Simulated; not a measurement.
A set of 12 reactions (ligand exchange), with CCSD(T)/CBS values in kJ/mol:

```json
{"reaction": "`[F][Sn][N]([SiH3])[SiH3]` + HCl → `[SiH3][N]([SiH3])[Sn][Cl]` + H–F", "ΔE": "-30.3"}
{"reaction": "`S[SiH2][GeH2][I]` + H–F → `[F][GeH2][I]` + `[SiH3]S`", "ΔE": "-19.2"}
{"reaction": "`CCN([SiH3])c1ccccc1` + `O[AsH2]` → `O[AsH][SiH3]` + `CCNc1ccccc1`", "ΔE": "18.4"}
{"reaction": "`[F][Sn][N]([SiH3])[SiH3]` + HCl → `[F][Sn][Cl]` + `[SiH3]N[SiH3]`", "ΔE": "-62.5"}
{"reaction": "`S[SiH2][GeH2][I]` + `OCS` → `SCO[SiH2]S` + `[GeH3][I]`", "ΔE": "-78.8"}
{"reaction": "`S[SiH2][GeH2][I]` + H–F → `[F][GeH2][SiH2]S` + HI", "ΔE": "55.0"}
{"reaction": "`O[SiH2]B([SiH3])[SiH3]` + `CO[SiH2]N` → `CO[SiH2]N[SiH2]O` + `[SiH3]B[SiH3]`", "ΔE": "-76.4"}
{"reaction": "`O[SiH2]B([SiH3])[SiH3]` + `CSS` → `CSS[SiH2]O` + `[SiH3]B[SiH3]`", "ΔE": "-75.1"}
{"reaction": "`C[SiH2][BH][GeH3]` + `CN[SiH2]F` → `C[N]([GeH3])[SiH2]F` + `B[SiH2]C`", "ΔE": "-4.5"}
{"reaction": "`O[SiH](Cl)[SiH2][SiH3]` + `OC(O)(F)Cl` → `OC(F)(Cl)O[SiH3]` + `O[SiH]([SiH3])Cl`", "ΔE": "-73.8"}
{"reaction": "`CN[SiH](F)S` + NH₃ → `N[SiH](F)S` + CH₃NH₂", "ΔE": "-1.0"}
{"reaction": "`O[SiH2][AlH][SnH3]` + HCl → `O[SiH2][AlH][Cl]` + `[SnH4]`", "ΔE": "-120.0"}
```

Calculated with an electronic-structure code (gas phase, PBE0-D4/def2-TZVP geometries, no zero-point term in ΔE). CCSD(T)/CBS is the MP2 limit (def2-TZVPP, def2-QZVPP) plus CCSD(T) − MP2 in def2-TZVPP, frozen cores. This one scheme is used for every species. DFT in def2-TZVPP. B3LYP here is the variant with VWN-RPA as its local correlation; programs differ in this. def2 core potentials past Kr. For As, Ge, I, Sn outer-core shells are correlated without core-valence functions, which leaves a few kJ/mol of doubt a bond. Scalar relativity is left out up to krypton. One conformer a species, not always the lowest.

Q: Give the mean, mean absolute and largest difference (level minus CCSD(T)/CBS, kJ/mol) for: PBE-D4, PBE0-D4, B3LYP-D4, ωB97M-V, PBE, r2SCAN, PBE0, B3LYP, SCS-MP2/def2-TZVPP, CCSD(T)/def2-TZVPP, HF/def2-QZVPP, MP2/def2-QZVPP, HF/CBS(def2), MP2/CBS(def2). (Best estimate.)

A: Computed: 
```json
{"level": "PBE-D4", "mean": "5.5", "mean absolute": "10.8", "largest": "25.9"}
{"level": "PBE0-D4", "mean": "3.0", "mean absolute": "7.8", "largest": "19.5"}
{"level": "B3LYP-D4", "mean": "-3.2", "mean absolute": "5.2", "largest": "-13.9"}
{"level": "ωB97M-V", "mean": "-4.7", "mean absolute": "5.8", "largest": "-14.3"}
{"level": "PBE", "mean": "2.8", "mean absolute": "14.3", "largest": "25.3"}
{"level": "r2SCAN", "mean": "-2.7", "mean absolute": "8.8", "largest": "-16.0"}
{"level": "PBE0", "mean": "0.4", "mean absolute": "10.1", "largest": "-20.2"}
{"level": "B3LYP", "mean": "-7.6", "mean absolute": "12.3", "largest": "-27.5"}
{"level": "SCS-MP2/def2-TZVPP", "mean": "-6.6", "mean absolute": "8.5", "largest": "-18.7"}
{"level": "CCSD(T)/def2-TZVPP", "mean": "-1.9", "mean absolute": "4.0", "largest": "-12.2"}
{"level": "HF/def2-QZVPP", "mean": "-19.2", "mean absolute": "20.6", "largest": "-50.6"}
{"level": "MP2/def2-QZVPP", "mean": "-2.3", "mean absolute": "5.6", "largest": "-8.7"}
{"level": "HF/CBS(def2)", "mean": "-19.3", "mean absolute": "20.7", "largest": "-51.1"}
{"level": "MP2/CBS(def2)", "mean": "-1.3", "mean absolute": "5.5", "largest": "13.6"}
```

The largest T1 diagnostic in the set is 0.016, for `[F][Sn][N]([SiH3])[SiH3]` (customary mark 0.02).

CCSD(T)/CBS is a level of theory with its own doubt, and the functionals carry their triple-zeta basis error, so these figures describe this set and don't rank the functionals.

Wall-clock times of runs on species here (2 to 23 atoms): PBE-D4/def2-TZVPP single point (39 runs), 0.2 to 7 s each on 2 to 4 threads, plus one NVIDIA H100 GPU for 4 of the runs; B3LYP-D4/def2-TZVPP single point (39 runs), 0.25 to 9 s each on 2 to 4 threads, plus one NVIDIA H100 GPU for 4 of the runs; B97M-V/def2-TZVPP single point (35 runs), 0.45 to 25 s each on 2 to 4 threads, plus one NVIDIA H100 GPU for 3 of the runs; wB97M-V/def2-TZVPP single point (39 runs), 0.55 to 21 s each on 2 to 4 threads, plus one NVIDIA H100 GPU for 4 of the runs; PBE0-D4/def2-TZVP relaxation (39 runs), 0.65 s to 2.9 min each on 2 to 4 threads, plus one NVIDIA H100 GPU for 5 of the runs; PBE0-D4/def2-TZVP vibrational analysis (33 runs), 1.2 s to 4.7 min each on 2 to 4 threads, plus one NVIDIA H100 GPU for one of the runs. They ran on various AMD EPYC, Arm Neoverse and Intel Xeon processors (where recorded). Some hosts and some GPUs were shared, and the program was a development build.
